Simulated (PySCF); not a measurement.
Computed vibrations of Lu(HCOO)3

Lu(HCOO)3 (singlet in the valence; each metal's 4f electrons, 14 of them, lie in its core potential, out of spins and levels). PySCF 2.14.0, RKS B3LYP, Lu lcecp-1-SVP with ECP60, O def2-SVP, C def2-SVP, H def2-SVP; non-relativistic Hamiltonian with scalar-relativistic core potentials where named; density fitting; no spin-orbit coupling. Central differences of gradients.

```xyz
13

Lu    0.0000    0.0000    0.0000
O     2.0012    0.0000    1.1004
O     2.0012    0.0000   -1.1004
C     2.6273    0.0000    0.0000
H     3.7370    0.0000    0.0000
O    -1.0006    1.7331    1.1004
O    -1.0006    1.7331   -1.1004
C    -1.3137    2.2753    0.0000
H    -1.8685    3.2363    0.0000
O    -1.0006   -1.7331    1.1004
O    -1.0006   -1.7331   -1.1004
C    -1.3136   -2.2753    0.0000
H    -1.8685   -3.2364    0.0000
```

Run from Python with OMP_NUM_THREADS=4. Where DIIS fails, smearing, a level shift and second-order steps follow.
It took 2.2 min on 4 threads of Arm Neoverse V1, with other jobs on the host.

Task: What are the harmonic wavenumbers and infrared intensities?

Result: Modes are labelled in D3h; negative numbers are unstable modes, those under 60 cm⁻¹ near the noise; a finer grid moves soft modes by up to 10 cm⁻¹.
```json
{"cm⁻¹": "-79", "km/mol": "–", "symmetry": "a1''"}
{"cm⁻¹": "27", "km/mol": "0.0", "symmetry": "e''"}
{"cm⁻¹": "27", "km/mol": "0.0", "symmetry": "e''"}
{"cm⁻¹": "69", "km/mol": "3.2", "symmetry": "a2''"}
{"cm⁻¹": "79", "km/mol": "0.2", "symmetry": "e'"}
{"cm⁻¹": "79", "km/mol": "0.2", "symmetry": "e'"}
{"cm⁻¹": "228", "km/mol": "0.0", "symmetry": "a2'"}
{"cm⁻¹": "260", "km/mol": "11.7", "symmetry": "e'"}
{"cm⁻¹": "260", "km/mol": "11.7", "symmetry": "e'"}
{"cm⁻¹": "267", "km/mol": "9.8", "symmetry": "a2''"}
{"cm⁻¹": "280", "km/mol": "0.0", "symmetry": "e''"}
{"cm⁻¹": "280", "km/mol": "0.0", "symmetry": "e''"}
{"cm⁻¹": "306", "km/mol": "0.0", "symmetry": "a1'"}
{"cm⁻¹": "331", "km/mol": "126.5", "symmetry": "e'"}
{"cm⁻¹": "331", "km/mol": "126.5", "symmetry": "e'"}
{"cm⁻¹": "830", "km/mol": "109.3", "symmetry": "e'"}
{"cm⁻¹": "830", "km/mol": "109.3", "symmetry": "e'"}
{"cm⁻¹": "846", "km/mol": "0.0", "symmetry": "a1'"}
{"cm⁻¹": "1074", "km/mol": "0.0", "symmetry": "a2'"}
{"cm⁻¹": "1076", "km/mol": "0.1", "symmetry": "e'"}
{"cm⁻¹": "1076", "km/mol": "0.1", "symmetry": "e'"}
{"cm⁻¹": "1336", "km/mol": "0.0", "symmetry": "e''"}
{"cm⁻¹": "1336", "km/mol": "0.0", "symmetry": "e''"}
{"cm⁻¹": "1338", "km/mol": "165.5", "symmetry": "a2''"}
{"cm⁻¹": "1411", "km/mol": "232.3", "symmetry": "e'"}
{"cm⁻¹": "1411", "km/mol": "232.3", "symmetry": "e'"}
{"cm⁻¹": "1417", "km/mol": "0.0", "symmetry": "a1'"}
{"cm⁻¹": "1610", "km/mol": "0.0", "symmetry": "e''"}
{"cm⁻¹": "1610", "km/mol": "0.0", "symmetry": "e''"}
{"cm⁻¹": "1641", "km/mol": "978.8", "symmetry": "a2''"}
{"cm⁻¹": "3055", "km/mol": "99.9", "symmetry": "e'"}
{"cm⁻¹": "3055", "km/mol": "99.9", "symmetry": "e'"}
{"cm⁻¹": "3056", "km/mol": "0.0", "symmetry": "a1'"}
```

Task: Is this a minimum?

Result: No: 1 unstable; the lowest moves the atoms so:
```
Lu   0.00  0.00  0.00
O    0.00  0.41  0.00
O    0.00 -0.41  0.00
C    0.00  0.00  0.00
H    0.00  0.00  0.00
O   -0.35 -0.20  0.00
O    0.35  0.20  0.00
C    0.00  0.00  0.00
H    0.00  0.00  0.00
O    0.35 -0.20  0.00
O   -0.35  0.20  0.00
C    0.00  0.00  0.00
H    0.00  0.00  0.00
```

An lcecp potential fixes the number of 4f electrons, so in runs with it no electron can move into or out of that shell.
